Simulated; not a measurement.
**Relative stability**

Two relaxed structures of C2HAlF, doublet (PBE0-D4/def2-TZVP; forces vanish, vibrations not checked).

A:

```
5
angstrom
C 0.6555 -1.5379 1.7416
C 0.3789 -0.7240 0.8876
Al -0.2161 0.4444 -0.4881
F 0.9566 -2.3817 2.6379
H 0.6805 1.7248 -0.8165
```

B:

```
atom    x (Å)    y (Å)    z (Å)
  C1  -1.1178  -0.5289  -0.3367
  C2  -0.0851  -0.7867   0.4583
 Al3   0.1439   0.8568  -0.4681
  F4   0.2693  -1.7440   1.2946
  H5   0.7897   2.2028  -0.9482
```

Computed with an electronic-structure code (basis: def2-TZVPP); correlated methods freeze the cores; orbitals are unrestricted. B3LYP uses VWN-RPA correlation.

Task: Which structure is lower at CCSD(T), and by how much? (To be estimated.)

Result: By the calculation: A, by 11.97 kcal/mol (electronic energy, against the other). By their contacts, A is C₂HAlF ([F][C][C][AlH]) and B is C₂HAlF ([F][C]1[C][AlH]1).

All methods give the same order:

```tsv
method	E(B) − E(A) (kcal/mol)
PBE-D4	8.93
r2SCAN-D4	8.47
PBE0-D4	9.91
B3LYP-D4	12.19
wB97M-V	9.04
HF	17.97
MP2	16.78
CCSD	13.09
CCSD(T)	11.97
```

The T1 diagnostic stays at or below 0.025. ⟨S²⟩ of the unrestricted Hartree–Fock references: 0.76 to 0.78 (a pure state has 0.75).

Labels in which every atom is bracketed show which atoms are joined, not bond orders.

For scale, one of the runs: CCSD(T)/def2-TZVPP, 149 basis functions, launched by `dft run in.yaml --threads 2 --pin off --events-out ev --progress --plain --max-ram 4352MiB`. The run took 81 s on 2 CPU threads of an Arm Neoverse V1 (shared host), with 2.2 GiB of host memory at its peak.
